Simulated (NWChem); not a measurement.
System: C$_{2}$H$_{2}$BFO$_{2}$; SMILES FB1OC=CO1

```xyz
8

F      0.0000     0.0000    -2.0242
B      0.0000     0.0000    -0.7111
O      0.0000     1.1334     0.0623
C      0.0000     0.6702     1.3536
C      0.0000    -0.6702     1.3536
O      0.0000    -1.1334     0.0623
H      0.0000     1.3957     2.1633
H      0.0000    -1.3957     2.1633
```
Atoms are numbered in this order, from 1.

Level: PBE0/def2-SVP (NWChem), optimised geometry, unscaled harmonic frequencies. 

Problem. List the harmonic frequencies with IR intensities, and the thermochemistry.

Solution. 
| frequency (cm⁻¹) | IR intensity (km/mol) |
|---|---|
| 244 | 0.3 |
| 402 | 0.5 |
| 597 | 0.0 |
| 616 | 0.3 |
| 693 | 90.6 |
| 767 | 24.7 |
| 860 | 0.0 |
| 900 | 0.5 |
| 901 | 14.5 |
| 1121 | 50.3 |
| 1130 | 12.5 |
| 1217 | 50.5 |
| 1231 | 105.4 |
| 1413 | 74.7 |
| 1555 | 518.2 |
| 1688 | 23.3 |
| 3295 | 6.5 |
| 3320 | 0.3 |

The zero-point energy is 31.4 kcal/mol and the thermal correction to the enthalpy at 298.15 K (with zero-point energy) is 34.7 kcal/mol. The heat capacity Cv is 15.4 cal/(mol K) and the entropy at 298.15 K and 1 atm (symmetry number 2) is 68.5 cal/(mol K). The dipole moment is 2.43 D.

Rigid rotor and harmonic oscillator.
